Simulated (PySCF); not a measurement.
# Telling isomers of C$_{6}$H$_{9}$N$_{3}$ apart by NMR

- PBE0/pcSseg-1 with gauge-including orbitals
- coordinates at the GFN2-xTB level
- run in PySCF 2.14.0 with density-fitted response routines
- relativity neglected, a single conformation, one averaged value for each set of equivalent atoms, isolated molecule

Shifts are taken against calculated references (same method and geometry level): $^{1}$H (31.72 ppm) and $^{13}$C (186.93 ppm) vs TMS. Where no couplings were computed, multiplicities follow the n + 1 count of equivalent neighbours, and m marks all less simple cases (inequivalent or close neighbours, rings, F or P nearby). Shifts are as computed. Against solution values, carbons near 30 ppm lie about +3 ppm off and those near 130 ppm about +5 ppm. Of 1211 compounds with measured shifts, 218 miss one by over three times the rms of a fit or turn the order of signals round; such compounds aren't used in these exercises.

(1) Tabulate the signals of `CCc1ncnnc1C`, `Cc1cn(C2CC2)nn1`, `C=CCn1cc(C)nn1`, `c1cn(C2CCC2)nn1`, `C=Cc1c(C)nnn1C` and their relative energies.

(2) What is the quickest way to tell CCc1ncnnc1C from C=CCn1cc(C)nn1?

(3) What is the quickest way to tell C=CCn1cc(C)nn1 from C=Cc1c(C)nnn1C?

(4) What is the quickest way to tell CCc1ncnnc1C from c1cn(C2CCC2)nn1?

Answers

(1) 
```json
{"SMILES": "CCc1ncnnc1C", "carbon types": "2×C 1×CH 1×CH2 2×CH3", "δC": "164.8, 164.3, 162.2, 30.4, 22.4, 10.9", "δH": "9.83 (s, 1H), 2.84 (s, 3H), 2.71 (q, 2H), 1.56 (t, 3H)", "E rel. (kcal/mol)": "0.0"}
{"SMILES": "Cc1cn(C2CC2)nn1", "carbon types": "1×C 2×CH 2×CH2 1×CH3", "δC": "146.4, 128.6, 32.5, 13.2, 11.8", "δH": "7.41 (s, 1H), 3.44 (m, 1H), 2.54 (s, 3H), 1.71 (m, 2H), 1.03 (m, 2H)", "E rel. (kcal/mol)": "17.8"}
{"SMILES": "C=CCn1cc(C)nn1", "carbon types": "1×C 2×CH 2×CH2 1×CH3", "δC": "149.0, 145.4, 127.0, 124.2, 56.2, 13.4", "δH": "7.37 (s, 1H), 6.20 (m, 1H), 5.73 (m, 1H), 5.53 (m, 1H), 5.04 (d, 2H), 2.58 (s, 3H)", "E rel. (kcal/mol)": "15.4"}
{"SMILES": "c1cn(C2CCC2)nn1", "carbon types": "3×CH 3×CH2", "δC": "136.2, 129.5, 54.0, 32.9, 14.5", "δH": "7.66 (m, 1H), 7.36 (m, 1H), 4.65 (m, 1H), 3.24 (m, 2H), 2.57 (m, 2H), 2.12 (m, 1H), 1.93 (m, 1H)", "E rel. (kcal/mol)": "17.2"}
{"SMILES": "C=Cc1c(C)nnn1C", "carbon types": "2×C 1×CH 1×CH2 2×CH3", "δC": "146.7, 137.2, 129.1, 122.0, 34.9, 16.6", "δH": "6.97 (m, 1H), 5.88 (m, 1H), 5.73 (m, 1H), 4.07 (s, 3H), 2.66 (s, 3H)", "E rel. (kcal/mol)": "9.9"}
```

Energies are electronic energies at PBE0/pcSseg-1 on these geometries, without zero-point or thermal terms, each for the one conformer computed, which needn't be the lowest.

(2) Both give the same number of carbon signals, but DEPT or the intensities differ. The first has an sp3 CH2 on an aromatic ring at 30.4 ppm, the second a terminal =CH2 carbon at 124.2 ppm. Their most deshielded carbons lie at 164.8 and 149.0 ppm. In the proton spectra the most deshielded non-exchanging signals are 9.83 (s, 1H) and 7.37 (s, 1H).

(3) Both give the same number of carbon signals, but DEPT or the intensities differ. The first has an allylic sp3 CH2 bonded to N at 56.2 ppm, the second a methyl carbon bonded to N (CH3) at 34.9 ppm. Their most deshielded carbons lie at 149.0 and 146.7 ppm.

(4) Count the carbon signals: 6 against 5. The first has a substituted aromatic carbon next to a ring nitrogen (C) at 164.8 ppm, the second an sp3 CH bonded to N at 54.0 ppm. Their most deshielded carbons lie at 164.8 and 136.2 ppm. In the proton spectra the most deshielded non-exchanging signals are 9.83 (s, 1H) and 7.66 (m, 1H).

Timing: 5 timed runs behind this (PBE0/pcSseg-1 NMR shielding; inputs of 18 atoms) took 26 to 94 s of wall time each (median 34 s), on one thread of Arm Neoverse V2 (where recorded). Some hosts were shared with other jobs.
